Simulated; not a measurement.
`C#C[SiH](Cl)Cl` + `Cn1cccc1` → `C#C[Si](C)(Cl)Cl` + `c1cc[nH]c1` at 298.15 K and 1 bar (formal exchange of groups at the Si–H bond).

Computed with an electronic-structure code on PBE0-D4/def2-TZVP structures; ΔE is electronic, products minus reactants. CCSD(T)/CBS adds triple-zeta CCSD(T) − MP2 to the extrapolated MP2 energy (def2 sets, frozen cores).

```
           species  CCSD(T)/CBS energy (Eh)  H − E (kJ/mol)  S (J/(mol·K))
  `C#C[SiH](Cl)Cl`              -1285.99086           102.6          342.6
        `Cn1cccc1`               -249.15802           307.6          313.4
`C#C[Si](C)(Cl)Cl`              -1325.27391           182.2          378.2
      `c1cc[nH]c1`               -209.90399           230.6          269.7
```

H − E and S are ideal-gas, rigid-rotor, harmonic terms from PBE0-D4/def2-TZVP. 1 Eh = 2625.50 kJ/mol, R = 8.31446 J/(mol·K).

By hand: ΔE, ΔH, ΔS and ΔG.

ΔE = (-1325.27391) + (-209.90399) − (-1285.99086) − (-249.15802) = -0.02902 Eh = -76.2 kJ/mol. Δ(H − E) = 182.2 + 230.6 − 102.6 − 307.6 = 2.6, so ΔH = -73.6 kJ/mol. ΔS = 378.2 + 269.7 − 342.6 − 313.4 = -8.1 J/(mol·K). ΔG = -73.6 − 298.15 × (-8.1)/1000 = -71.2 kJ/mol.

By hand: the equilibrium constant, and the temperature at which ΔG would vanish if ΔH and ΔS stayed fixed.

log₁₀ K = −ΔG/(RT ln 10) = 12.5. ΔG = 0 at ΔH/ΔS = 9086 K, far beyond where these terms or the molecules hold.

The number of gas molecules stays the same, so ΔS is small and ΔH decides. A doubt of 5 kJ/mol in ΔE shifts log₁₀ K by 0.9 here. These are equilibria of isolated gas molecules and say nothing of rates. Largest T1 diagnostic: 0.011 (customary marks: 0.02 for closed shells, 0.045 for open ones).

Wall times of runs on species here (7 to 13 atoms): PBE0-D4/def2-TZVP relaxation (4 runs), 16 to 54 s each; PBE0-D4/def2-TZVP vibrational analysis (4 runs), 1.7 to 4.8 min each. They ran on 2 to 4 threads of Arm Neoverse V2 (where recorded). Some hosts were shared with other jobs. The program was a development build.
